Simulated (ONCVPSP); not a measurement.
# Cutoff test, gadolinium, ONCV

Gd, optimised norm-conserving Vanderbilt (ONCV), made with ONCVPSP 4.0.1 (PBE, scalar-relativistic). Core [Kr] 4d10, reference 4f6.5 5s2 5p6 5d1.5 6s2. Waves: 5s+6s: rc 2.05 bohr, ncon 4, nbas 8, qcut 7.6 1/bohr, 2 projectors; 5p: rc 2.50 bohr, ncon 5, nbas 8, qcut 6.1 1/bohr, 2 projectors, debl 2.3 Ha; 5d: rc 3.20 bohr, ncon 5, nbas 10, qcut 4.9 1/bohr, 3 projectors, debl 3.5 Ha; 4f: rc 0.85 bohr, ncon 4, nbas 9, qcut 23.5 1/bohr, 2 projectors, debl 3.2 Ha. Local part: polynomial inside 0.80 bohr (lpopt 3, dvloc0 0 Ha). Core correction: polynomial model core, fcfact 0.7.

Q: For each optimised wave give the share of its norm inside rc, the residual kinetic energy above qcut (Ha) and the cutoffs (Ha) for errors of 10, 1, 0.1 and 0.01 mHa per electron.

A:

| wave | norm inside rc | residual KE | 10 mHa | 1 mHa | 0.1 mHa | 0.01 mHa |
| --- | --- | --- | --- | --- | --- | --- |
| 5s | 0.938 | 2.3e-08 | 12.6 | 16.5 | 19.6 | 22.4 |
| 6s | 0.055 | 6.1e-09 | 9.6 | 14.6 | 18.5 | 21.8 |
| 5p | 0.947 | 1.0e-06 | 5.3 | 7.8 | 13.7 | 16.3 |
| p projector 2 | 0.221 | 5.3e-06 | 5.5 | 11.4 | 15.4 | 17.9 |
| 5d | 0.732 | 4.2e-07 | 5.8 | 7.7 | 9.2 | 10.6 |
| d projector 2 | 0.174 | 1.3e-04 | 8.5 | 10.7 | 12.3 | 37.1 |
| d projector 3 | 0.134 | 1.9e-03 | 11.2 | 18.9 | 52.3 | 58.4 |
| 4f | 0.613 | 1.9e-07 | 169.4 | 198.5 | 221.9 | 241.4 |
| f projector 2 | 0.046 | 1.8e-08 | 146.8 | 182.2 | 210.8 | 233.7 |

The occupied waves need 199 Ha and 222 Ha for 1 and 0.1 mHa. Note: ghosts flagged at negative energy: s at -326.0 eV; GHOST(+) flagged for p at 2.70 eV, d at 287.3 eV. A true bound ghost makes a file unfit for plane-wave use. 1 of 4 tests not solved or not reliable.

The ONCVPSP run behind this took 11 s on one thread (processor not recorded).
